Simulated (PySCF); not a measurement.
# Do core-level shifts follow atomic charges?

C5H15NSi2.
Atom-mapped SMILES: `[CH3:1][CH:2]([CH3:3])[N:4]1[SiH2:5][CH2:6][CH2:7][SiH2:8]1`

Geometry (PBE0-D3(BJ)/def2-SVP, Å), atoms numbered from 1 in this order:
```
atom  x, y, z in Å
C1    -2.152    0.184    0.946
C2    -1.281    0.001   -0.294
C3    -1.699    0.936   -1.421
N4     0.140    0.154    0.025
Si5    1.158   -1.222    0.387
C6     2.835   -0.361    0.523
C7     2.570    1.073    1.022
Si8    0.974    1.685    0.211
H9    -3.214    0.004    0.718
H10   -2.056    1.208    1.339
H11   -1.848   -0.513    1.742
H12   -1.430   -1.033   -0.658
H13   -2.753    0.775   -1.696
H14   -1.596    1.992   -1.116
H15   -1.076    0.778   -2.313
H16    1.094   -2.249   -0.704
H17    0.767   -1.921    1.658
H18    3.280   -0.340   -0.487
H19    3.545   -0.904    1.167
H20    3.425    1.745    0.842
H21    2.399    1.070    2.113
H22    0.225    2.657    1.072
H23    1.231    2.377   -1.095
```

Binding energies: delta-SCF UKS SCAN, pcX-2 on the ionised atom, pcseg-1 elsewhere, spin-free X2C (PySCF 2.14.0). Charges: PBE0/pcSseg-1 ground-state density, for the ionised atom.

```csv
atom,environment,C 1s (eV),Mulliken (e),IAO (e),Hirshfeld (e),ESP (e)
C6,sp3 carbon bound to silicon,290.04,-0.543,-0.534,-0.156,-0.199
C1,methyl carbon,290.30,-0.215,-0.415,-0.122,-0.576
C2,sp3 carbon bound to nitrogen,291.39,-0.088,+0.022,+0.028,+0.487
```

Task: How well does each charge scheme correlate with the binding energies over these sites?

Result: Hirshfeld: r = 1.00, slope 7.3 eV per e; IAO: r = 1.00, slope 2.4 eV per e; ESP: r = 0.86, slope 1.1 eV per e; Mulliken: r = 0.83, slope 2.5 eV per e. On 3 points no scheme stands out.

Task: The point-charge model writes a binding energy as kq + V + constant, with V the potential of the other atoms' charges at the site. What does it give with the Mulliken charges?

Result: V = Σ 14.40 eV Å × q/r over all other atoms: +4.79 eV at C6, +2.48 eV at C1, -3.11 eV at C2. Fitting binding energy − V to q gives k = 17.8 eV per e and leaves an rms residual of 1.87 eV, against 0.33 eV for the fit on q alone. The model has no term for differences in relaxation between sites.

Isolated species at its PBE0-D3(BJ)/def2-SVP geometry (one conformer only).

Timing: of two timed runs behind this (inputs of 23 atoms), the shorter needed 1.8 min of wall time and the longer 3.9 min, on one thread of Arm Neoverse N1. For example: PBE0/pcSseg-1 NMR shielding, 1.8 min. The hosts were shared with other jobs.
